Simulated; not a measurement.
Results at the PBE0-D4/def2-TZVP geometry: HOMO–LUMO gap (PBE/def2-TZVPP) 2.89 eV; HOMO–LUMO gap (ωB97M-V/def2-TZVPP) 8.64 eV; size of the dipole moment (PBE/def2-TZVPP) 1.44 D.

Question: Which molecule gave them?
A. `[SiH3]C1B[SiH2][SiH2]1`
B. `N=[CH][AlH][NH2]`
C. `OC(F)([SiH3])CF`
D. `[SiH3]B1C[SiH]1[SiH3]`

Answer: D. The others give `[SiH3]C1B[SiH2][SiH2]1`: 3.48, 9.15, 0.56; `N=[CH][AlH][NH2]`: 3.23, 9.86, 2.70; `OC(F)([SiH3])CF`: 6.59, 12.99, 1.78.

Wall-clock time of a run on species here: PBE0-D4/def2-TZVP vibrational analysis, 90 s. It ran on 2 threads of Arm Neoverse V2. Shared host; development build.
